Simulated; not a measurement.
Values are calculated unless marked as measured or tabulated.
Species: Co V. Configuration: [Ar] 3d5.

Level of theory: scalar-relativistic Kohn-Sham, LDA (Slater exchange, Perdew-Wang correlation), spin-polarised, spherical densities, point nucleus; open shells are filled with parallel spins first (a radial shooting solver on a logarithmic mesh with Libxc functionals).

Energy parts (hartree):
part                       energy
total                 -1386.70861
kinetic                1404.18364
electron-nucleus      -3272.95860
Hartree                 537.46886
exchange-correlation    -55.40252

Orbitals (lengths in bohr, moments of r in powers of bohr; <r^-3> diverges for s and p1/2):
| orbital | occ. | eigenvalue (hartree) | <r^2> | <r> | <r^-3> |
|---|---|---|---|---|---|
| 1s up | 1 | -280.7072 | 0.004261 | 0.05629 | - |
| 1s down | 1 | -280.7062 | 0.004260 | 0.05628 | - |
| 2s up | 1 | -35.32351 | 0.07752 | 0.2563 | - |
| 2s down | 1 | -35.20018 | 0.07719 | 0.2557 | - |
| 2p up | 3 | -30.61658 | 0.06247 | 0.2255 | 547.0 |
| 2p down | 3 | -30.52154 | 0.06212 | 0.2249 | 549.5 |
| 3s up | 1 | -6.04288 | 0.6652 | 0.7603 | - |
| 3s down | 1 | -5.80849 | 0.6736 | 0.7648 | - |
| 3p up | 3 | -4.68685 | 0.7312 | 0.7901 | 74.07 |
| 3p down | 3 | -4.45777 | 0.7457 | 0.7973 | 72.38 |
| 3d up | 5 | -2.51620 | 0.9315 | 0.8685 | 7.528 |
| 3d down | 0 | -2.29422 | 0.9979 | 0.8954 | 7.223 |

The highest occupied level is 3d up at -68.469 eV. The density falls to 0.001 e/bohr^3 at r = 2.46 bohr.

The run behind this took 0.13 s of wall time on one thread (processor not recorded).
